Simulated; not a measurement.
Mo9+, 33 electrons, occupied as [Ar] 3d10 4s2 4p3.

Calculated with a radial shooting solver on a logarithmic mesh with Libxc functionals: non-relativistic Kohn-Sham, exchange-only PBE, spin-polarised, spherical densities, point nucleus; open shells are filled with parallel spins first (spin-orbit coupling, left out, can overturn this in heavy ions); relativity is left out, which matters for an element this heavy.

Energy parts (eV):
total: -107527.835
kinetic: 107527.835
electron-nucleus: -250832.625
Hartree: 38891.763
exchange: -3114.809

Orbitals (lengths in bohr, moments of r in powers of bohr; r(90%) holds 90 % of the orbital's charge):
orbital	occ.	eigenvalue (eV)	r(90%)
1s up	1	-19488.64	0.0646
1s down	1	-19487.99	0.0646
2s up	1	-2843.788	0.244
2s down	1	-2843.410	0.244
2p up	3	-2632.570	0.221
2p down	3	-2631.943	0.221
3s up	1	-610.7746	0.648
3s down	1	-609.9386	0.647
3p up	3	-529.5516	0.655
3p down	3	-528.6049	0.653
3d up	5	-380.8369	0.655
3d down	5	-379.8501	0.653
4s up	1	-201.9722	1.48
4s down	1	-195.7327	1.49
4p up	3	-176.0108	1.57
4p down	0	-169.8455	1.59

The highest occupied level is 4p up at -176.01 eV. Summed over all electrons, <r^2> = 10.43 bohr^2, which gives a Langevin (diamagnetic) susceptibility term of -8.26 x 10^-6 cm^3/mol. The electron density at the nucleus is 5.172e+04 e/bohr^3. The density falls to 0.001 e/bohr^3 at r = 2.32 bohr. Virial ratio -V/T = 2.00000.

Run time: the run behind this needed 0.16 s on one thread (processor not recorded).
